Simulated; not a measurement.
Reactions of `[OH][AlH][SiH3]`.

Isolated molecules relaxed with PBE0-D4/def2-TZVP; ΔE leaves out vibrations. CCSD(T)/CBS is the MP2 limit (def2-TZVPP, def2-QZVPP) plus CCSD(T) − MP2 in def2-TZVPP, frozen cores. This one scheme is used for every species. DFT in def2-TZVPP. B3LYP here is the variant with VWN-RPA as its local correlation; programs differ in this. def2 core potentials past Kr. For Te outer-core shells are correlated without core-valence functions, which leaves a few kJ/mol of doubt a bond. Each species was taken in one conformer, which may not be the lowest.

```json
{"reaction": "`[OH][AlH][SiH3]` + `C#CSC=O` → `C#CS[SiH3]` + `O=[CH][AlH][OH]`", "ωB97X-V (kJ/mol)": "-26", "B2PLYP (kJ/mol)": "-25", "B3LYP-D4 (kJ/mol)": "-21", "PBE0-D4 (kJ/mol)": "-12"}
{"reaction": "`[OH][AlH][SiH3]` + `COB(O)S` → `[SiH3][AlH][SH]` + `COB(O)O`", "ωB97X-V (kJ/mol)": "-44", "B2PLYP (kJ/mol)": "-44", "B3LYP-D4 (kJ/mol)": "-44", "PBE0-D4 (kJ/mol)": "-50"}
{"reaction": "`[OH][AlH][SiH3]` + `O=C(S)[TeH]` → `O=[C](S)[AlH][OH]` + `[SiH3][TeH]`", "ωB97X-V (kJ/mol)": "-65", "B2PLYP (kJ/mol)": "-63", "B3LYP-D4 (kJ/mol)": "-60", "PBE0-D4 (kJ/mol)": "-57"}
{"reaction": "`[OH][AlH][SiH3]` + `CC(O)(F)BCl` → `[CH3][Al]([OH])[SiH3]` + `OC(F)BCl`", "ωB97X-V (kJ/mol)": "-22", "B2PLYP (kJ/mol)": "-29", "B3LYP-D4 (kJ/mol)": "-28", "PBE0-D4 (kJ/mol)": "-27"}
{"reaction": "`[OH][AlH][SiH3]` + `CO[SiH](Cl)C#N` → `CO[SiH]([SiH3])Cl` + `N#[C][AlH][OH]`", "ωB97X-V (kJ/mol)": "-24", "B2PLYP (kJ/mol)": "-24", "B3LYP-D4 (kJ/mol)": "-25", "PBE0-D4 (kJ/mol)": "-21"}
{"reaction": "`[OH][AlH][SiH3]` + `CB(O)F` → `CB(F)O[SiH3]` + `[OH][AlH2]`", "ωB97X-V (kJ/mol)": "-77", "B2PLYP (kJ/mol)": "-82", "B3LYP-D4 (kJ/mol)": "-79", "PBE0-D4 (kJ/mol)": "-59"}
{"reaction": "`[OH][AlH][SiH3]` + H₂S → `[OH][AlH][SH]` + SiH₄", "ωB97X-V (kJ/mol)": "-110", "B2PLYP (kJ/mol)": "-115", "B3LYP-D4 (kJ/mol)": "-111", "PBE0-D4 (kJ/mol)": "-104"}
```

(1) Give the CCSD(T)/CBS values in the same order. (Estimate.)

Largest T1 diagnostic: 0.017, for `O=[C](S)[AlH][OH]`.

Answers

(1) Computed: -30, -45, -65, -25, -24, -78, -113 kJ/mol.

Wall-clock times of runs on species here (3 to 12 atoms): PBE0-D4/def2-TZVPP single point (22 runs), 0.25 to 4.3 s each on 2 to 4 threads; wB97X-V/def2-TZVPP single point (22 runs), 0.45 to 12 s each on 2 to 4 threads; PBE0-D4/def2-TZVP relaxation (22 runs), 0.6 s to 1.8 min each on 2 to 4 threads, plus one NVIDIA H100 GPU for one of the runs; PBE0-D4/def2-TZVP vibrational analysis (20 runs), 2.9 s to 3.2 min each on 2 to 4 threads. They ran on various AMD EPYC, Arm Neoverse and Intel Xeon processors (where recorded). Some hosts and some GPUs were shared, and the program was a development build.
